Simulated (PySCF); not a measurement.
Cost against size for one kind of job: GIAO PBE0/pcSseg-1 NMR shielding, non-relativistic, gas phase (PySCF 2.14.0, density-fitted response routines); work: shieldings, charges and field gradients. Hardware: one thread of an Arm Neoverse N1, shared host. Other jobs ran on the host; a repeat could differ by tens of per cent or more. Peak memory is the resident size of the whole Python process, interpreter and libraries included.

```
               species (SMILES)  atoms  electrons  basis functions  SCF cycles  wall time  peak memory
                   O=C[SiH2]CBr     10         74              141          12       27 s     0.66 GiB
                 CC(=O)[SiH2]Br     10         74              141          12       26 s     0.72 GiB
                      CCOBC#CCF     16         60              176          15       44 s     0.78 GiB
       C/C(=C\Cl)[CH2][GeH2][F]     15         90              190          12          ?            ?
       C#CC(=O)O[Si@H](C)C(=O)O     16         82              207          15       69 s     0.92 GiB
      C=N[C@@H](C)[Si@H](F)C#CC     19         76              210          14       76 s     0.94 GiB
                  C#CCC/C=C/BSC     20         74              215          14       75 s     0.95 GiB
             CB(CC=O)C[S@](C)=O     20         78              215          15          ?            ?
    [BH3-][S@@+](C)CC(=O)C(C)=O     20         78              215          14       87 s      1.1 GiB
       CCC[C@@H](C)[Si@@H](F)Br     20        100              227          12       97 s     0.97 GiB
      C#C[C@@H](CC)[Si@@H](N)NC     23         78              230          14       95 s      1.1 GiB
C[C@@]([SiH3])([GeH3])CC(F)(F)F     20        108              239          11    1.8 min      1.1 GiB
```

**Question.** Estimate the withheld figures.

**Answer.** `C/C(=C\Cl)[CH2][GeH2][F]`: 58 s, 0.99 GiB; `CB(CC=O)C[S@](C)=O`: 91 s, 0.96 GiB.
